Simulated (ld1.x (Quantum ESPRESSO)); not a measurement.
# BLYP RRKJ dataset for Po, scalar-relativistic all-electron reference.

```
Element                 : polonium
Generator               : ld1.x (Quantum ESPRESSO) 7.5
Type                    : norm-conserving RRKJ (Kleinman–Bylander form)
Functional              : BLYP
Relativity              : scalar-relativistic
Frozen core             : [Kr] 4d10 4f14 5s2
Valence charge          : 22
Reference configuration : 5p6 5d10 6s2 6p4
Partial waves           : 6s (bound): rc 1.40 bohr; 5d (bound): rc 1.35 bohr; 5p (bound): rc 1.20 bohr
Local potential         : the p channel
Core correction         : a·sin(br)/r model core inside 1.10 bohr
rho0                    : 0.01
```

Occupied shells without a wave of their own: 6p. They enter only through the test configuration that unscreens the potential, and ld1.x also counts them in the model core charge.

All-electron outer shells of the reference configuration (BLYP, scalar-relativistic, ld1.x):

```json
{"shell": "4f", "level (eV)": "-172.88", "outermost node (bohr)": "–", "outermost maximum (bohr)": "0.34"}
{"shell": "5s", "level (eV)": "-171.74", "outermost node (bohr)": "0.43", "outermost maximum (bohr)": "0.76"}
{"shell": "5p", "level (eV)": "-105.95", "outermost node (bohr)": "0.47", "outermost maximum (bohr)": "0.83"}
{"shell": "5d", "level (eV)": "-32.99", "outermost node (bohr)": "0.50", "outermost maximum (bohr)": "0.99"}
{"shell": "6s", "level (eV)": "-16.80", "outermost node (bohr)": "0.96", "outermost maximum (bohr)": "1.79"}
{"shell": "6p", "level (eV)": "-5.48", "outermost node (bohr)": "1.11", "outermost maximum (bohr)": "2.30"}
```

Question: Is a potential produced?

Answer: No. ld1.x (Quantum ESPRESSO) 7.5 stopped with "compute_chi: n is too large": the Bessel-function wave could not be built (negative determinant in compute_phi), and the routine for χ then failed on it.

The run behind this lasted 0.75 s of wall time on one thread (processor not recorded).
